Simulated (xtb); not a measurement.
HCu, charge +1, doublet, at a GFN2-xTB geometry (such geometries of metal compounds can be far from the true shape) (the multiplicity is a formal guess). Base run: GFN2-xTB run with xtb.

Here is a job for xtb.
```
$ xtb mol.xyz --gfn 2 --chrg 1 --uhf 1 --json

# file mol.xyz
2

Cu    -0.00000000    -0.00000000    -0.04926702
H      0.00000000     0.00000000     1.42874357
```

Each row names what was changed in the base input (with any setting that the change needs).

```json
[
 {"change": "base", "ΔE vs base (eV)": "0.00", "SCF cycles": "10"},
 {"change": "charge = 3; multiplicity = 2", "ΔE vs base (eV)": "57.86", "SCF cycles": "12"},
 {"change": "charge = 0; multiplicity = 1", "ΔE vs base (eV)": "-14.69", "SCF cycles": "9"},
 {"change": "charge = 2; multiplicity = 1", "ΔE vs base (eV)": "23.42", "SCF cycles": "12"},
 {"change": "charge = 2; multiplicity = 3", "ΔE vs base (eV)": "25.27", "SCF cycles": "11"},
 {"change": "charge = 1; multiplicity = 6", "ΔE vs base (eV)": "17.73", "SCF cycles": "12"},
 {"change": "charge = 1; multiplicity = 4", "ΔE vs base (eV)": "7.15", "SCF cycles": "10"}
]
```

All states are at the same geometry, so the differences are vertical. In GFN-xTB differences between charges lack an empirical shift and aren't ionisation energies, and spin states lack spin polarisation.
